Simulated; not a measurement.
Input:

```yaml
crystal:
  periodic: [false, false, false]
  atoms:
    - { symbol: Ge, position_ang: [0.0, 0.0, 0.0] }
    - { symbol: H, position_ang: [0.0, 0.0, 1.9] }
    - { symbol: H, position_ang: [1.4616, 0.0, -0.5162] }
    - { symbol: C, position_ang: [-0.9232, 1.5994, -0.6527] }
    - { symbol: H, position_ang: [-1.9758, 1.3458, -0.8971] }
    - { symbol: H, position_ang: [-0.9048, 2.384, 0.1322] }
    - { symbol: H, position_ang: [-0.4128, 1.976, -1.5636] }
    - { symbol: H, position_ang: [-0.73, -1.2648, -0.5162] }
    - { symbol: Si, position_ang: [1.3622, -2.0686, 0.823] }
    - { symbol: H, position_ang: [0.5435, -3.2713, 0.7008] }
    - { symbol: H, position_ang: [2.5654, -2.215, 0.0091] }
    - { symbol: H, position_ang: [1.7408, -1.8783, 2.2202] }
    - { symbol: H, position_ang: [0.5335, -0.8101, 1.9684] }
basis:
  gaussian: { orbitals: def2-SVP }
hamiltonian:
  xc: b3lyp
relax:
  f_tol: 0.15
  max_steps: 25
  restrain:
    - { distance: [0, 8], at: 2.31, k: 30.0 }
    - { distance: [12, 1], at: 0.66, k: 30.0 }
    - { distance: [0, 1], at: 2.75, k: 30.0 }
    - { distance: [12, 8], at: 2.66, k: 30.0 }
```

Run as:

```bash
$ dft run input.yaml --threads 4 --pin off --max-ram 5120MiB --backend cpu --events-out ev --progress --plain --runs-dir out
```

Hardware: 4 threads of AMD EPYC 9R45 96-Core Processor (Zen 5) (shared host).

Task: Roughly how long does this run take, and how much memory?

Result: 10 s, with a peak of 0.29 GiB, for 14 ionic steps.
